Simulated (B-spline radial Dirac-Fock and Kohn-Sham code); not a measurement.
# Ionisation of each subshell: Rn⁴⁹⁺

System: Rn⁴⁹⁺ in the configuration [Kr] 4d1; nuclear rms radius 5.6915 fm (A = 222).

The computed values come from a radial atomic solver: multi-electron Dirac-Fock with separately optimised hole states, Breit and Lamb-shift corrections added in first order. Electron correlation is not included. Energies are counted from the vacuum level.

All terms are in eV, carry their sign (relaxation lowers the binding energy) and add up to the binding energy; ⟨r⟩ is the mean radius of the orbital in the initial state.

| subshell | −ε (Koopmans) | relaxation | Breit | self-energy | vacuum polarisation | binding energy | ⟨r⟩ (bohr) |
| --- | --- | --- | --- | --- | --- | --- | --- |
| 1s | 101615.4 | -63.28 | -382.89 | -261.11 | 59.32 | 100967.4 | 0.015 |
| 2s | 20727.4 | -25.30 | -46.96 | -40.89 | 8.85 | 20623.1 | 0.062 |
| 2p1/2 | 20010.5 | -30.25 | -76.17 | -2.33 | 0.78 | 19902.6 | 0.051 |
| 2p3/2 | 17252.6 | -25.73 | -43.18 | -3.57 | -0.28 | 17179.8 | 0.060 |
| 3s | 6972.9 | -6.01 | -9.99 | -9.84 | 2.10 | 6949.1 | 0.160 |
| 3p1/2 | 6656.4 | -6.90 | -16.16 | -0.79 | 0.20 | 6632.8 | 0.151 |
| 3p3/2 | 6004.9 | -5.66 | -8.85 | -0.97 | -0.09 | 5989.3 | 0.167 |
| 3d3/2 | 5505.4 | -7.60 | -7.43 | 0.66 | -0.10 | 5491.0 | 0.145 |
| 3d5/2 | 5369.4 | -7.06 | -5.06 | 0.31 | -0.09 | 5357.5 | 0.149 |
| 4s | 3242.0 | -0.82 | -3.21 | -3.16 | 0.68 | 3235.5 | 0.324 |
| 4p1/2 | 3092.0 | -0.93 | -5.06 | -0.25 | 0.07 | 3085.8 | 0.320 |
| 4p3/2 | 2881.4 | -0.76 | -2.74 | -0.31 | -0.03 | 2877.5 | 0.343 |
| 4d | 2650.7 | -0.83 | -1.67 | 0.13 | -0.03 | 2648.3 | 0.336 |

For the deepest level, K (1s), the Breit terms make up -0.379 % of the binding energy, QED -0.200 % and orbital relaxation -0.063 %.

Spin-orbit splittings: 2p 2722.8 eV, 3p 643.5 eV, 3d 133.5 eV, 4p 208.3 eV.

Going to the tabulated ground configuration of the next ion removes an electron from N4,5 (4d), computed at 2648.3 eV. NIST lists 2674 ± 4 eV as the ionisation energy of this species (theoretical), +25.67 eV from the computed value. Where a p, d or f shell is open in either ion the computed value averages over both j values and all terms, while the table refers to the lowest levels; that difference holds spin-orbit splitting (largest in heavy or highly charged ions), term energies where several electrons share open shells, and correlation, and it can reach 10 % or more.
